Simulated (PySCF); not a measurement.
Two species compared at the same levels of theory.

First species: C5H9N.
Atom-mapped SMILES: `[CH:1]#[C:2][C@H:3]([CH3:4])[NH:5][CH3:6]` (hydrogens: H7 on C1; H8 on C3; H9, H10, H11 on C4; H12 on N5; H13, H14, H15 on C6)

Second species: C7H8NP.
Bonds: C1–C2 (double), C2–C3, C3–N4 (aromatic), N4–C5 (aromatic), C5–P6 (aromatic), P6–C7 (aromatic), C7–C8 (aromatic), C8–C9, C3–C8 (aromatic). Hydrogens: H10, H11 on C1; H12 on C2; H13 on C5; H14 on C7; H15, H16, H17 on C9.

Levels: CAM-B3LYP/def2-SVPD for dipole moment, HOMO energy, LUMO energy, HOMO–LUMO gap, static isotropic polarisability and electronic spatial extent ⟨r²⟩ about the centre of nuclear charge; TDDFT CAM-B3LYP/def2-SVPD for lowest singlet excitation; TDA CAM-B3LYP/def2-SVPD for lowest triplet excitation (Tamm–Dancoff); GFN2-xTB for rotational constant A and rotational constant C. Geometries: GFN2-xTB. Each species is one conformer at its optimised geometry, gas phase, non-relativistic unless stated; the electronic structure was computed with PySCF and density fitting.

Dipoles, sizes and rotational constants follow the conformer. The torsions of the flexible species, by atom-mapped SMILES:
- `[CH:1]#[C:2][C@H:3]([CH3:4])[NH:5][CH3:6]`: C2–C3–N5–C6 -64°
- `[CH2:1]=[CH:2][c:3]1[n:4][cH:5][p:6][cH:7][c:8]1[CH3:9]`: C1–C2–C3–N4 0°

```csv
property,column X,column Y
dipole moment,0.49 D,2.15 D
HOMO energy,-8.10 eV,-7.75 eV
LUMO energy,1.34 eV,-1.10 eV
HOMO–LUMO gap,9.44 eV,6.65 eV
lowest singlet excitation,6.29 eV,3.65 eV
lowest triplet excitation (Tamm–Dancoff),5.47 eV,2.56 eV
static isotropic polarisability,67.4 au,119.5 au
electronic spatial extent ⟨r²⟩ about the centre of nuclear charge,659 bohr²,1414 bohr²
rotational constant A,4.208 GHz,2.353 GHz
rotational constant C,1.986 GHz,0.791 GHz
```

Which column belongs to which species?

Column X is the first species and column Y the second. The first has 15 atoms and 46 electrons, the second 17 and 72.

How does each property change from the first species to the second?

dipole moment +1.66 D; HOMO energy +0.35 eV; LUMO energy -2.44 eV; HOMO–LUMO gap -2.79 eV; lowest singlet excitation -2.64 eV; lowest triplet excitation (Tamm–Dancoff) -2.91 eV; static isotropic polarisability +52.1 au; electronic spatial extent ⟨r²⟩ about the centre of nuclear charge +755 bohr²; rotational constant A -1.855 GHz; rotational constant C -1.195 GHz.

On the first: The 8 singlets span 6.29 to 7.65 eV, and their oscillator strengths add up to 0.12. S1 lies 3.15 eV below the HOMO–LUMO gap; its leading configuration is HOMO→LUMO, weight 0.77.

On the second: The vertical singlet–triplet gap S1 − T1 is 1.09 eV (TDDFT singlet less Tamm–Dancoff triplet; S1: HOMO−1→LUMO, weight 0.97; T1: HOMO→LUMO, weight 0.92). The dipole equals about 7.2 × 10⁻³⁰ C·m (1 D = 3.33564 × 10⁻³⁰ C·m).

Of two timed runs behind this (TDDFT CAM-B3LYP/def2-SVPD; inputs of 15 to 17 atoms), the shorter took 32 s of wall time and the longer 54 s, on one thread of AMD EPYC 7R43 (where recorded). Some hosts were shared with other jobs.
